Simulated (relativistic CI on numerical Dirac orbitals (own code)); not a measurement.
## One change at a time: Np70+

Base calculation: Dirac-Coulomb-Breit CI, orbitals from a KLI potential per configuration, model QED (radiative potential, 1s self-energy scaled to tabulated hydrogen-like ionisation energies), unscaled Slater integrals.

Configurations in the expansion (outside the closed core [Ne]): 3s2.3p6.3d5, 3s2.3p5.3d6, 3s2.3p4.3d7, 3s.3p6.3d6, 3p6.3d7, 3s.3p5.3d7, 3s2.3p6.3d4.4s, 3s2.3p6.3d4.4p, 3s2.3p4.3d6.4s, 3s2.3p5.3d5.4s, 3s2.3p6.3d4.4f, 3s2.3p6.3d3.4s2, 3s.3p6.3d5.4s. Levels of other configurations are missing.

The lowest level and the first level of each name with at least 55 % of one term (blank where a level has no safe partner in the second run):

| Level | Base (eV) | Shift (eV) |
| --- | --- | --- |
| 3s2.3p6.3d5 2D_5/2 | 0.000 | 0.000 |
| 3s2.3p6.3d5 2D_3/2 | 255.410 | +2.982 |
| 3s2.3p6.3d5 4G_9/2 | 412.484 | +11.236 |
| 3s2.3p6.3d5 2I_13/2 | 415.057 | +15.454 |
| 3s2.3p6.3d5 4D_1/2 | 421.510 | +7.083 |
| 3s2.3p6.3d5 2G_7/2 | 433.038 | +11.128 |
| 3s2.3p6.3d5 4F_5/2 | 437.229 | +7.682 |
| 3s2.3p6.3d5 2P_3/2 | 479.455 | +7.179 |
| 3s2.3p5.3d6 4H°_13/2 | 830.608 | +16.087 |
| 3s2.3p5.3d6 4I°_15/2 | 840.667 | +18.319 |

At this charge energies of transitions that change n are usually good to better than 1 %, and those within a shell (Δn = 0) to a few per cent.

Task: One thing was changed in a second run, which moved the levels as shown. Which?
A. Breit term removed
B. QED terms removed
C. one mean potential for all configurations
D. valence Slater integrals scaled by 0.9
E. configuration mixing switched off

Result: A. Breit term removed. The Breit term mainly narrows fine-structure intervals, so removing it widens them.

LS names give the leading component of a level, which can be under half, so a name can repeat, a term be missing and a line seem to break the LS rules.

Timing: of two timed runs behind this, the shorter took 2.6 s of wall time and the longer 3.1 s, on one thread (processor not recorded).
